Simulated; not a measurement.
Neutral vanadium, configuration [Ar] 3d2 4s2 5s1 (not the ground configuration).

Calculated with a radial shooting solver on a logarithmic mesh with Libxc functionals: Dirac Kohn-Sham, RPBE, spin-unpolarised, spherical densities, point nucleus; open shells fill j = l - 1/2 first.

Energy parts (eV):
| part | energy |
|---|---|
| total | -25820.729 |
| kinetic | 26099.482 |
| electron-nucleus | -61286.077 |
| Hartree | 10589.562 |
| exchange-correlation | -1223.695 |

Orbitals (lengths in bohr, moments of r in powers of bohr; r(max) is where P^2 peaks; r(90%) holds 90 % of the orbital's charge):
orbital  occ.  eigenvalue (eV)     <r^2>  r(90%)   <1/r>   r(max)  small-component weight
1s1/2       2        -5374.582  0.005934   0.119   22.85  0.04348                6.81e-03
2s1/2       2        -613.5142    0.1121   0.478   4.815   0.2556                1.20e-03
2p1/2       2        -518.4710   0.09137   0.447   4.748   0.2067                1.18e-03
2p3/2       4        -511.3775   0.09310   0.451   4.682   0.2089                1.17e-03
3s1/2       2         -80.1086     1.016    1.40   1.501   0.8168                2.56e-04
3p1/2       2         -54.1837     1.161    1.52   1.381   0.8362                2.24e-04
3p3/2       4         -53.3287     1.180    1.54   1.367   0.8425                2.21e-04
3d3/2       2         -13.7376     2.010    2.13   1.050   0.8626                1.39e-04
3d5/2       0         -13.6592     2.021    2.14   1.047   0.8646                1.39e-04
4s1/2       2          -8.9221     9.624    4.29  0.4497    2.515                3.49e-05
4p1/2       0          -4.5475     15.44    5.55  0.3584    2.987                2.33e-05
4p3/2       0          -4.4860     15.68    5.60  0.3555    3.006                2.30e-05
4d3/2       0          -0.6526     93.07    13.7  0.1395    7.987                3.90e-06
4d5/2       0          -0.6515     93.25    13.7  0.1393    7.993                3.89e-06
5s1/2       1          -1.5023     80.43    12.1  0.1459    7.806                4.58e-06

The highest occupied level is 5s1/2 at -1.502 eV. The configuration is held as typed, so some empty levels lie below it. The density falls to 0.001 e/bohr^3 at r = 4.40 bohr.

Run time: the calculation behind this took 0.13 s of wall time on one thread (processor not recorded).
